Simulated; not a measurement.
Isolated molecules relaxed with PBE0-D4/def2-TZVP; ΔE leaves out vibrations. CBS: MP2 limit from def2 TZ/QZ plus the TZ coupled-cluster correction, frozen cores. This one scheme is used for every species. DFT in def2-TZVPP. HSE06 is defined as in plane-wave codes. def2 core potentials past Kr. For Sn outer-core shells are correlated without core-valence functions, which leaves a few kJ/mol of doubt a bond. One conformer a species, not always the lowest.

Reaction (redistribution): `[CH3][Sn]([SH])([Cl])[Cl]` + `ClBCl` → `[SH][SnH]([Cl])[Cl]` + `CB(Cl)Cl`

```json
{"level": "r2SCAN0-D4", "ΔE (kJ/mol)": "-11.9", "difference from CCSD(T)/CBS": "-9.4"}
{"level": "HSE06-D4", "ΔE (kJ/mol)": "-10.9", "difference from CCSD(T)/CBS": "-8.4"}
{"level": "BHLYP-D4", "ΔE (kJ/mol)": "-8.7", "difference from CCSD(T)/CBS": "-6.2"}
{"level": "ωB97X-V", "ΔE (kJ/mol)": "-9.9", "difference from CCSD(T)/CBS": "-7.4"}
{"level": "r2SCAN", "ΔE (kJ/mol)": "-11.5", "difference from CCSD(T)/CBS": "-9.0"}
{"level": "PBE0", "ΔE (kJ/mol)": "-12.3", "difference from CCSD(T)/CBS": "-9.8"}
{"level": "BHLYP", "ΔE (kJ/mol)": "-11.1", "difference from CCSD(T)/CBS": "-8.6"}
{"level": "CCSD(T)/def2-SVP", "ΔE (kJ/mol)": "-13.6", "difference from CCSD(T)/CBS": "-11.1"}
{"level": "HF/def2-TZVPP", "ΔE (kJ/mol)": "-11.4", "difference from CCSD(T)/CBS": "-8.9"}
{"level": "HF/def2-QZVPP", "ΔE (kJ/mol)": "-11.3", "difference from CCSD(T)/CBS": "-8.8"}
{"level": "CCSD(T)/CBS", "ΔE (kJ/mol)": "-2.5", "difference from CCSD(T)/CBS": "0"}
```

Largest T1 diagnostic among the species: 0.012.

In def2-TZVPP, CCSD(T) changes the Hartree–Fock value by +8.0 kJ/mol (the triples alone add +1.7 kJ/mol) and MP2 changes it by +12.2 kJ/mol. Leaving LDA and LC-ωPBE aside and taking each functional with its dispersion term where it has one, the values, not all of them listed here, spread over 17.4 kJ/mol, from B97M-V to BLYP-D4. LDA lies −9.5 kJ/mol from PBE without D4. From BLYP to BHLYP (50 % exact exchange), in def2-TZVPP and without D4, ΔE moves by −4.8 kJ/mol.

CCSD(T)/CBS has its own doubt, a few kJ/mol and more with outer-core shells, so smaller differences from it don't rank the levels.

Wall-clock times of runs on species here (4 to 9 atoms): BLYP-D4/def2-TZVPP single point (4 runs), 0.85 to 6.5 s each on 2 to 4 threads; CCSD(T)/def2-SVP single point (4 runs), 0.61 to 9.6 s each on 2 to 4 threads; MP2/def2-QZVPP single point (2 runs), 9 to 11 s each on 4 threads; PBE0-D4/def2-TZVP vibrational analysis (4 runs), 13 to 82 s each on 2 to 4 threads, plus one NVIDIA H100 GPU for one of the runs. They ran on various AMD EPYC and Arm Neoverse processors. The hosts and some GPUs were shared, so the times are rough. The program was a development build.
